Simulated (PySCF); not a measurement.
The PySCF input:
```python
from pyscf import gto, scf, dft

mol = gto.Mole()
mol.atom = '''
    C    -1.320427   -0.342337    0.109692
    C     0.167732    0.076552   -0.039353
    O     1.013840   -0.618122    0.593015
    O     0.220805    1.028453   -0.764946
    H    -2.007806    0.292909   -0.458542
    H    -1.372665   -1.364843   -0.283661
    H    -1.542662   -0.240513    1.178905
    H     1.962149   -0.375491    0.516719
'''
mol.basis = '6-31g*'
mol.charge = 1
mol.spin = 1
mol.verbose = 4
mol.build()

mf = dft.UKS(mol)
mf.xc = 'pbe0'
mf.kernel()
```

Question: Predict the Mulliken (on the basis functions themselves) charges in atom order from PBE0/6-31G* (PySCF).

Answer: C1 -0.61, C2 0.67, O3 -0.46, O4 -0.07, H5 0.31, H6 0.32, H7 0.32, H8 0.52

Question: What is the computed <S^2> (PBE0/6-31G*)?

Answer: 0.755

Question: What is the computed total energy (PBE0/6-31G*)?

Answer: -228.4439 Eh

These values belong to the state on which the SCF converged, which isn't shown to be the lowest.
